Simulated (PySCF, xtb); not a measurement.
B(F)(Me)2(OH2) (C2H8BFO), SMILES CB(C)F.O (of its parts, which are bonded in the computed structure), neutral, multiplicity 1.

Harmonic wavenumbers (cm⁻¹) from GFN2-xTB (xtb) at its own minimum, in rising order: 97, 119, 130, 225, 234, 269, 305, 366, 386, 636, 695, 710, 814, 848, 865, 928, 1128, 1135, 1393, 1401, 1442, 1500, 1507, 1508, 1514, 3015, 3022, 3042, 3046, 3050, 3055, 3533, 3541.

Task: What does PySCF with B3LYP-D3(BJ)/def2-SVP give at its own minimum? (The exact figures need the calculation; the answer reports its results.)

Result: 55, 165, 183, 199, 225, 229, 315, 386, 388, 617, 631, 714, 773, 824, 869, 944, 1158, 1218, 1335, 1348, 1438, 1441, 1452, 1455, 1615, 3012, 3015, 3081, 3082, 3105, 3109, 3755, 3845. Paired by order, the mean absolute difference is 50 cm⁻¹ and the zero-point energies are 65.0 and 65.7 kcal/mol.
